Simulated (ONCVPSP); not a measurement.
# Scattering properties, ONCV potential for holmium

```
Element                 : holmium (Ho)
Generator               : ONCVPSP 4.0.1
Type                    : optimised norm-conserving Vanderbilt (ONCV)
Functional              : LDA (Perdew-Wang 92)
Relativity              : scalar-relativistic
Frozen core             : [Kr] 4d10
Valence charge          : 21
Reference configuration : 4f11 5s2 5p6 6s2
Partial waves           : 5s+6s: rc 1.95 bohr, ncon 4, nbas 8, qcut 7.4 1/bohr, 2 projectors; 5p: rc 1.60 bohr, ncon 4, nbas 7, qcut 4.3 1/bohr, 2 projectors, debl 1.5 Ha; d scattering state at 0.41 Ha: rc 2.00 bohr, ncon 3, nbas 7, qcut 4 1/bohr, 2 projectors, debl 0.3 Ha; 4f: rc 0.90 bohr, ncon 4, nbas 8, qcut 16.3 1/bohr, 2 projectors, debl 3.6 Ha
Local potential         : polynomial inside 0.85 bohr (lpopt 5, dvloc0 1 Ha)
Core correction         : Teter function, fcfact 3.25, rcfact 1.15
```

In the d channel the program set the typed energies aside and used 0.050, 0.350 Ha.

The phase is arctan(r·R′/R) of the radial function R(r), unwrapped; energies in Ha, scanned from -3 to 5 Ha. A pole is an energy at which the radial function vanishes at the test radius. The pseudo phase is shifted by a multiple of π to meet the all-electron one at the reference energy, and phase errors are pseudo minus all-electron; the curves can meet again beyond the range given. Levels narrower than the energy grid can be missing from the lists of poles.

```csv
channel,radius (bohr),reference energy (Ha),"poles, all-electron","poles, pseudo",unbroken range about the reference energy with phases within 0.05 rad,phase error 1 Ha above the reference energy (rad)
s,1.98,-0.14,-1.47,-1.47,the whole range,-0.001
p,1.63,-0.96,0.99,0.99,below 1.9,-0.000
d,2.03,0.05,1.49,1.48,below 3.4,-0.000
f,0.91,-0.12,2.41,2.41,the whole range,+0.000
```

Note: ghosts flagged at negative energy: s at -311.8 eV; GHOST(+) flagged for p at 52.6 eV. A true bound ghost makes a file unfit for plane-wave use.

Phases in the d channel:

```
E (Ha)  all-electron  pseudo
 -2.98         1.301   1.301
 -2.76         1.286   1.285
 -2.54         1.268   1.267
 -2.32         1.246   1.246
 -2.10         1.220   1.220
 -1.88         1.187   1.187
 -1.66         1.146   1.146
 -1.44         1.090   1.090
 -1.22         1.013   1.012
 -1.00         0.897   0.897
 -0.78         0.714   0.714
 -0.56         0.404   0.404
 -0.34        -0.080  -0.080
 -0.12        -0.599  -0.599
  0.10        -0.959  -0.959
  0.32        -1.173  -1.173
  0.54        -1.307  -1.307
  0.76        -1.397  -1.397
  0.98        -1.464  -1.464
  1.20        -1.516  -1.516
  1.42        -1.559  -1.559
  1.64        -1.597  -1.598
  1.86        -1.634  -1.634
  2.08        -1.670  -1.671
  2.30        -1.708  -1.710
  2.52        -1.750  -1.754
  2.74        -1.801  -1.807
  2.96        -1.866  -1.878
  3.18        -1.956  -1.980
  3.40        -2.094  -2.147
  3.62        -2.328  -2.458
  3.84        -2.750  -3.038
  4.06        -3.360  -3.695
  4.28        -3.853  -4.085
  4.50        -4.130  -4.287
  4.72        -4.287  -4.404
  4.94        -4.385  -4.481
```

Timing: the ONCVPSP run behind this took 4.9 s of wall time on one thread (processor not recorded).
